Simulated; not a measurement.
Ta, configuration [Xe] 4f14 5d3 6s1 6p1 (not the ground configuration). Method: Dirac Kohn-Sham, BP86, spin-unpolarised, spherical densities, point nucleus; open shells fill j = l - 1/2 first; computed with a radial shooting solver on a logarithmic mesh with Libxc functionals.

Unscreened Slater integrals over Kohn-Sham orbitals (cm^-1). Large and small components are both included. Empty in this configuration: 5d5/2.

integral          value
F0(6p1/2,6p1/2)   45273
F0(6p1/2,5d3/2)   55722
G1(6p1/2,5d3/2)   13748
F0(6p1/2,6s1/2)   51198
G1(6p1/2,6s1/2)   31350
F0(6p1/2,4f7/2)   60519
G4(6p1/2,4f7/2)  1101.7
F0(6p1/2,5d5/2)   55307
G3(6p1/2,5d5/2)   10276
F0(5d3/2,5d3/2)   93128
F2(5d3/2,5d3/2)   46081
F0(5d3/2,6s1/2)   70299
G2(5d3/2,6s1/2)   21464
F0(5d3/2,4f7/2)  124250
F2(5d3/2,4f7/2)   26706
G3(5d3/2,4f7/2)  9153.1
G5(5d3/2,4f7/2)  6998.0
F0(5d3/2,5d5/2)   91003
F2(5d3/2,5d5/2)   44871
G2(5d3/2,5d5/2)   44827
G4(5d3/2,5d5/2)   28837
F0(6s1/2,6s1/2)   60911
F0(6s1/2,4f7/2)   80308
G3(6s1/2,4f7/2)  2253.0
F0(6s1/2,5d5/2)   69456
G2(6s1/2,5d5/2)   22675
F0(4f7/2,4f7/2)  315680
F2(4f7/2,4f7/2)  150850
F4(4f7/2,4f7/2)   94813
F6(4f7/2,4f7/2)   68261
F0(4f7/2,5d5/2)  119460
F2(4f7/2,5d5/2)   24585
F4(4f7/2,5d5/2)   11222
G1(4f7/2,5d5/2)  9875.8
G3(4f7/2,5d5/2)  8194.4
G5(4f7/2,5d5/2)  6281.6
F0(5d5/2,5d5/2)   89008
F2(5d5/2,5d5/2)   43819
F4(5d5/2,5d5/2)   28149

Timing: the calculation behind this took 0.23 s of wall time on one thread (processor not recorded).
